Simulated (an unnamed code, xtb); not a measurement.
# C5H2BrN3: which of two isomers lies lower

We compare a, `N#Cc1cnc(Br)nc1`, a singlet, with b, `N#Cc1cc(Br)ncn1`, a singlet. Both are isolated molecules in the gas phase, relaxed with PBE0-D3(BJ)/def2-SVP.

Energies in hartree; the thermal terms are from GFN2-xTB frequencies at re-optimised GFN2-xTB minima (ideal gas, soft modes damped towards free rotors, one conformer each, 298.15 K, 1 atm) and include the zero-point energy:

|  | a | b |
| --- | --- | --- |
| E, CCSD(T)/def2-SVP | −2927.056518 | −2927.056141 |
| E, MP2/def2-SVP | −2926.980387 | −2926.981957 |
| E, MP2/def2-TZVPP | −2927.978864 | −2927.980636 |
| zero-point energy | 0.062320 | 0.062320 |
| H(298 K) − E | 0.070947 | 0.070948 |
| G(298 K) − E | 0.029155 | 0.028286 |

Problem. Correct the CCSD(T) difference for the basis set by the MP2 change, then work out ΔE, ΔE₀, ΔH and ΔG for a → b in kcal/mol (1 Eh = 627.51 kcal/mol) and the equilibrium ratio [b]/[a].

Solution. 1. Differences b − a: CCSD(T) +0.000377, MP2 in the small set −0.001570, MP2 in the large set −0.001772 Eh.
2. ΔE = +0.000377 + (−0.001772 − (−0.001570)) = +0.000175 Eh = +0.11 kcal/mol.
3. ΔE₀ = ΔE + ΔZPE = +0.000175 + (0.000000) Eh = +0.11 kcal/mol.
4. ΔH = ΔE + (+0.000001) Eh = +0.11 kcal/mol.
5. ΔG = ΔE + (−0.000869) Eh = −0.44 kcal/mol, so ΔS = (ΔH − ΔG)/T = +7.7 J/(mol K).
6. kT = 0.9442 mEh, so K = [b]/[a] = exp(−ΔG/kT) = exp(+0.74) ≈ 2.1.

The two are too close for this level to say which is favoured. An error of 1 kcal/mol in ΔG would change K by a factor of 5.4. Mirror images and further conformers aren't counted.

As drawn, both hold the same kinds of bond in the same numbers.

Other levels gave ΔE = +2.8 (GFN2-xTB); +1.3 (HF/STO-3G, GFN2-xTB geometries); +1.3 (r2SCAN-D4/def2-SVP, GFN2-xTB geometries); +1.2 (PBE0-D3(BJ)/def2-SVP); +1.9 (HF/def2-SVP); −1.0 (MP2/def2-SVP); +0.2 (CCSD(T)/def2-SVP) kcal/mol. The correlated steps freeze 17 core orbitals; the filled d shell of Br is correlated, in a basis made for valence electrons. Programs: unnamed code, xtb 6.7.1.

Wall time of the runs with 11 atoms in the input: unnamed code (10 runs), 0.93 to 95 s each. They ran on 2 threads of Intel Xeon at 2.7 GHz. The hosts were shared, so the times are rough. The unnamed code was a development build.
